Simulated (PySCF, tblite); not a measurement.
Species: C6H16N2.
Geometry (GFN2-xTB, Å), atoms numbered from 1 in this order:
```
atom  x, y, z in Å
C1     2.463   -0.431   -1.173
N2     1.253   -0.657   -0.402
N3     1.516   -1.300    0.832
C4     0.512    0.575   -0.181
C5    -0.973    0.351    0.162
C6    -1.137   -0.139    1.600
C7    -1.566   -0.674   -0.805
C8    -1.704    1.688    0.003
H9     2.969   -1.386   -1.321
H10    2.198   -0.028   -2.148
H11    3.162    0.264   -0.678
H12    1.811   -2.253    0.640
H13    2.266   -0.829    1.352
H14    0.983    1.181    0.612
H15    0.562    1.143   -1.113
H16   -2.188   -0.314    1.820
H17   -0.758    0.602    2.301
H18   -0.584   -1.062    1.741
H19   -1.456   -0.336   -1.833
H20   -1.048   -1.621   -0.698
H21   -2.623   -0.821   -0.598
H22   -1.256    2.450    0.637
H23   -1.663    2.034   -1.028
H24   -2.749    1.581    0.285
```

The calculation used PBE0/pcSseg-1 in PySCF (dipole) on a GFN2-xTB geometry, gas phase.

Masses are those of the commonest isotopes; rigid-rotor values at the optimised geometry. The values belong to one conformer with, in the numbering `[CH3:1][N:2]([NH2:3])[CH2:4][C:5]([CH3:6])([CH3:7])[CH3:8]`, C1–N2–N3–H -69° and 50°, C1–N2–C4–C5 159°.

**Question.** What are A, B and C (MHz)?

**Answer.** Ia = 160.06, Ib = 382.69, Ic = 422.47 u·Å²; 505379 MHz·u·Å²/I gives A = 3157, B = 1321, C = 1196 MHz.

**Question.** What kind of rotor is it?

**Answer.** An asymmetric top. Ray's parameter κ = (2B − A − C)/(A − C) = -0.873; −1 is the prolate and +1 the oblate limit.

**Question.** Is it planar, by Δ = Ic − Ia − Ib?

**Answer.** Not planar: Δ = Ic − Ia − Ib = -120.28 u·Å². For a rigid frame Δ = −2 Σ m c², so Σ m c² = 60.14 u·Å² lies off the ab plane: 21.97 from hydrogen and 38.17 from heavier atoms. The atom farthest from that plane is 1.98 Å away.

**Question.** Give the other two planar moments, Paa and Pbb, and the rms extents of the mass along the axes.

**Answer.** Paa = Σ m a² = (Ib + Ic − Ia)/2 = 322.55 and Pbb = Σ m b² = (Ia + Ic − Ib)/2 = 99.92 u·Å². With the mass M = 116.13 u, the rms extents √(P/M) along a, b and c are 1.67, 0.93, 0.72 Å.

**Question.** List the rotational levels J(Ka,Kc) to J = 3 (cm⁻¹).

**Answer.** Above 0(0,0):
J = 1: 1(0,1) 0.0840, 1(1,1) 0.1452, 1(1,0) 0.1494
J = 2: 2(0,2) 0.2517, 2(1,2) 0.3090, 2(1,1) 0.3214, 2(2,1) 0.5052, 2(2,0) 0.5054
J = 3: 3(0,3) 0.5027, 3(1,3) 0.5545, 3(1,2) 0.5794, 3(2,2) 0.7571, 3(2,1) 0.7581, 3(3,1) 1.0739, 3(3,0) 1.0739

**Question.** Which lines would a microwave search look for?

**Answer.** The dipole components are |μa| = 1.86 D, |μb| = 0.42 D, |μc| = 0.66 D. The squared components, which scale the intensities, stand as 1.00 : 0.05 : 0.13 (a : b : c). Some lines, for components of 0.1 D or more:

| type | branch | J(Ka,Kc) | MHz | lower level (cm⁻¹) |
| --- | --- | --- | --- | --- |
| a | Q | 4(1,3) ← 4(1,4) | 1242 | 0.882 |
| c | Q | 4(1,4) ← 4(0,4) | 1352 | 0.837 |
| b | Q | 1(1,0) ← 1(0,1) | 1961 | 0.084 |
| b | R | 3(1,2) ← 2(2,1) | 2223 | 0.505 |
| b | R | 4(1,3) ← 3(2,2) | 4976 | 0.757 |
| a | R | 2(1,1) ← 1(1,0) | 5158 | 0.149 |
| b | Q | 4(2,2) ← 4(1,3) | 5178 | 0.923 |
| c | Q | 2(2,1) ← 2(1,1) | 5510 | 0.321 |
| b | R | 2(1,2) ← 1(0,1) | 6746 | 0.084 |
| a | R | 3(2,1) ← 2(2,0) | 7575 | 0.505 |
| b | R | 4(0,4) ← 3(1,3) | 8455 | 0.554 |
| b | R | 3(1,3) ← 2(0,2) | 9079 | 0.252 |
| b | Q | 3(3,0) ← 3(2,1) | 9468 | 0.758 |
| b | Q | 4(3,2) ← 4(2,3) | 9515 | 1.093 |
| a | R | 4(3,2) ← 3(3,1) | 10079 | 1.074 |
| c | R | 2(2,1) ← 1(1,1) | 10793 | 0.145 |
| c | R | 4(1,3) ← 3(0,3) | 12602 | 0.503 |
| c | R | 3(2,1) ← 2(1,1) | 13091 | 0.321 |
| c | R | 3(3,0) ← 2(2,0) | 17043 | 0.505 |
| b | R | 4(3,2) ← 3(2,1) | 19547 | 0.758 |
| c | R | 4(3,1) ← 3(2,1) | 19548 | 0.758 |
| b | R | 4(3,1) ← 3(2,2) | 19579 | 0.757 |
| b | R | 4(4,1) ← 3(3,0) | 23361 | 1.074 |
| c | R | 4(4,0) ← 3(3,0) | 23361 | 1.074 |
| b | R | 4(4,0) ← 3(3,1) | 23361 | 1.074 |

**Question.** Estimate the classical rotational partition function at 50 K, 100 K and 500 K.

**Answer.** Point group C1, symmetry number σ = 1; q = (√π/σ)·√((kT/h)³/(ABC)), k/h = 20836.6 MHz/K: 26700 at 50 K, 75500 at 100 K, 844000 at 500 K.

Its GFN2-xTB frequencies are all real (lowest 26 cm⁻¹). No vibrational averaging or centrifugal distortion is included, and the geometry carries the error of its method. A rigid rotor knows nothing of inversion at nitrogen or internal rotation, which can split or shift real lines. Quadrupole hyperfine structure (14N) is left out.

Time and hardware: one of the runs behind this, the PBE0/pcSseg-1 NMR shielding run (24 atoms in its input), needed 91 s (wall time) on one thread (processor not recorded).
